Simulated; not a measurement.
Stepwise reaction of `N[Si](N)(F)CF` with hydrogen, as a gas-phase model of exchange steps in deposition or etching. ΔE in kJ/mol; ΔG adds harmonic PBE0-D4 terms to CCSD(T)/CBS, at 1 bar.

Gas-phase electronic energies from the program, PBE0-D4/def2-TZVP geometries. CCSD(T)/CBS adds triple-zeta CCSD(T) − MP2 to the extrapolated MP2 energy (def2 sets, frozen cores). This one scheme is used for every species. Functionals use def2-TZVPP. B3LYP here is the variant with VWN-RPA as its local correlation; programs differ in this. One conformer a species, not always the lowest.

```tsv
step	reaction	PBE-D4	B3LYP-D4	ωB97M-V	CCSD(T)/CBS	ΔG(500 K)
1	`N[Si](N)(F)CF` + H₂ → `N[SiH](F)CF` + NH₃	51.4	55.7	56.5	55.8	55.4
```

Give the row of step 2, `N[SiH](F)CF` + H₂ → `FC[SiH2]F` + NH₃. (An estimate is asked.)

The calculation gave: 
| step | reaction | PBE-D4 | B3LYP-D4 | ωB97M-V | CCSD(T)/CBS | ΔG(500 K) |
| --- | --- | --- | --- | --- | --- | --- |
| 2 | `N[SiH](F)CF` + H₂ → `FC[SiH2]F` + NH₃ | 54.0 | 56.7 | 58.7 | 56.4 | 55.6 |

By hand: ΔE of the 2 steps together at CCSD(T)/CBS.

(55.8) + (56.4) = 112.2 kJ/mol, or 56.1 kJ/mol a step.

In ΔE the steps differ by no more than 0.6 kJ/mol. All are uphill at CCSD(T)/CBS. ΔG lies between 55.4 and 55.6 kJ/mol a step. PBE-D4 differs from CCSD(T)/CBS by -4.4 to -2.4 kJ/mol a step. Isolated molecules leave out the surface, adducts and barriers. Largest T1 diagnostic: 0.011.

Wall times of runs on species here (2 to 12 atoms): PBE-D4/def2-TZVPP single point (5 runs), 0.1 to 11 s each; B3LYP-D4/def2-TZVPP single point (5 runs), 0.1 to 18 s each; PBE0-D4/def2-TZVP relaxation (5 runs), 0.15 s to 2.9 min each; PBE0-D4/def2-TZVP vibrational analysis (5 runs), 0.15 s to 5.9 min each. They ran on 2 to 4 threads of various AMD EPYC, Arm Neoverse and Intel Xeon processors (where recorded). Some hosts were shared, and the program was a development build.
